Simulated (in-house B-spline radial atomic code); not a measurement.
Orbital energies and mean radii along the 30-electron series, configuration [Ar] 3d10 4s2. The effective charge is n√(-2ε), a non-relativistic measure. Computed with a B-spline radial code for spherical atoms: Dirac-Hartree-Fock, average of the configuration, finite nuclei.

```csv
ion,Z,energy of 3s1/2 (Eh),mean radius of 3s1/2 (bohr),energy of 2p1/2 (Eh),mean radius of 2p1/2 (bohr),energy of 3d3/2 (Eh),mean radius of 3d3/2 (bohr),energy of 2p3/2 (Eh),mean radius of 2p3/2 (bohr),effective charge of 3s1/2
Bi53+,83,-251.78,0.16742,-691.15,0.053833,-203.85,0.14995,-605.38,0.06278,67.321
Po54+,84,-260.58,0.16459,-713.97,0.052861,-210.88,0.14761,-623.14,0.061933,68.487
At55+,85,-269.58,0.16184,-737.31,0.051908,-218.03,0.14532,-641.17,0.061107,69.66
Rn56+,86,-278.77,0.15914,-761.18,0.050974,-225.3,0.14311,-659.46,0.0603,70.837
Fr57+,87,-288.16,0.15651,-785.6,0.050058,-232.69,0.14095,-678.03,0.059512,72.021
Ra58+,88,-297.76,0.15394,-810.59,0.049159,-240.21,0.13885,-696.87,0.058743,73.21
Ac59+,89,-307.57,0.15142,-836.16,0.048276,-247.85,0.1368,-715.98,0.057992,74.407
Th60+,90,-317.59,0.14896,-862.31,0.047409,-255.62,0.13481,-735.36,0.057257,75.608
Pa61+,91,-327.84,0.14655,-889.08,0.046556,-263.51,0.13288,-755.01,0.056539,76.818
U62+,92,-338.29,0.14419,-916.47,0.045719,-271.53,0.13099,-774.94,0.055837,78.033
Np63+,93,-348.99,0.14187,-944.5,0.044894,-279.67,0.12914,-795.14,0.05515,79.257
Pu64+,94,-359.9,0.13961,-973.19,0.044084,-287.94,0.12735,-815.61,0.054479,80.487
Am65+,95,-371.05,0.13738,-1002.57,0.043285,-296.34,0.12559,-836.36,0.053821,81.725
Cm66+,96,-382.47,0.1352,-1032.65,0.042499,-304.86,0.12388,-857.38,0.053178,82.972
Bk67+,97,-394.12,0.13306,-1063.45,0.041725,-313.52,0.12221,-878.68,0.052548,84.227
Cf68+,98,-406.03,0.13096,-1095,0.040961,-322.3,0.12058,-900.26,0.05193,85.49
Es69+,99,-418.2,0.12889,-1127.32,0.040209,-331.21,0.11898,-922.11,0.051326,86.762
Fm70+,100,-430.63,0.12687,-1160.43,0.039466,-340.25,0.11743,-944.24,0.050734,88.042
Md71+,101,-443.35,0.12487,-1194.38,0.038733,-349.41,0.1159,-966.65,0.050153,89.333
No72+,102,-456.35,0.12291,-1229.18,0.03801,-358.71,0.11441,-989.34,0.049584,90.633
```

Question: How does the screening of 3s1/2 change?

Answer: Z less the effective charge goes from 15.68 at Z = 83 to 11.37 at Z = 102; as the effective charge is taken from the energy by the non-relativistic formula, relativistic binding enters this too.

Run times: 20 timed runs behind this needed 0.46 to 1.1 s of wall time each (median 0.58 s), on one thread (processor not recorded).
